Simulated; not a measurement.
Problem. Isoelectronic series with 84 electrons, all held in the configuration [Hg] 6p4, which need not be the ground one along the series. Calculated with a radial shooting solver on a logarithmic mesh with Libxc functionals: Dirac Kohn-Sham, BLYP, spin-unpolarised, spherical densities, point nucleus; open shells fill j = l - 1/2 first. Total energies (hartree) and orbital eigenvalues (eV):

ion    E (hartree)      6p3/2      6p1/2
Po     -22248.9365    -4.6221    -6.9901
Ac5+   -25782.3726   -61.5328   -69.5386
Pu10+  -29669.7326  -146.3657  -162.8020
Es15+  -33941.7284  -254.6973  -283.2537
Mt25+  -43822.5024  -537.1217  -606.1487
Fl30+  -49573.3538  -710.2917  -811.5696

Estimate the row of Rf20+.

Solution. E (hartree) -38640.0310; 6p3/2 -385.1541; 6p1/2 -430.7032.

Run times: 7 timed runs behind this needed 0.24 to 0.25 s of wall time each (median 0.25 s), on one thread (processor not recorded).
